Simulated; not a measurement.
Species: Hg II. Configuration: [Xe] 4f14 5d10 6s0.75 7s0.25 (fractional occupations, a model configuration). All-electron calculation, Dirac Kohn-Sham, PBEsol, spin-unpolarised, spherical densities, point nucleus. Program: a radial shooting solver on a logarithmic mesh with Libxc functionals.

Radial electron density D(r) = 4 pi r^2 rho(r):

```
   r/bohr * D(r) (the largest magnitude, 148, reaches the edge; | marks zero)
 0.002772 |                *
 0.003279 |                   *
 0.003848 |                       *
 0.004552 |                           *
 0.005341 |                               *
 0.006319 |                                   *
 0.007474 |                                      *
 0.008771 |                                         *
  0.01038 |                                          *
  0.01227 |                                          *
   0.0144 |                                         *
  0.01704 |                                       *
  0.02016 |                                     *
  0.02365 |                                     *
  0.02798 |                                        *
   0.0331 |                                            *
  0.03884 |                                                 *
  0.04595 |                                                     *
  0.05435 |                                                      *
  0.06378 |                                                   *
  0.07545 |                                              *
  0.08925 |                                           *
   0.1047 |                                            *
   0.1239 |                                                 *
   0.1454 |                                                   *
    0.172 |                                              *
   0.2035 |                                    *
   0.2388 |                             *
   0.2824 |                            *
   0.3341 |                                *
   0.3921 |                                 *
   0.4638 |                           *
   0.5487 |                  *
   0.6439 |            *
   0.7616 |         *
    0.901 |       *
    1.057 |      *
    1.251 |    *
     1.48 |   *
    1.736 | *
    2.054 |*
     2.43 |*
    2.851 *
    3.373 *
    3.958 *
    4.682 *
    5.539 *
      6.5 *
    7.689 *
    9.095 *
    10.67 *
    12.63 *
    14.94 *
```

D(r) has 4 maxima, at r = 0.0112, 0.0510, 0.142, 0.368 bohr, and minima at 0.0220, 0.0914, 0.261 bohr, inside which lie 2.03, 11.08, 30.06 electrons.

Timing: the run behind this needed 0.22 s of wall time on one thread (processor not recorded).
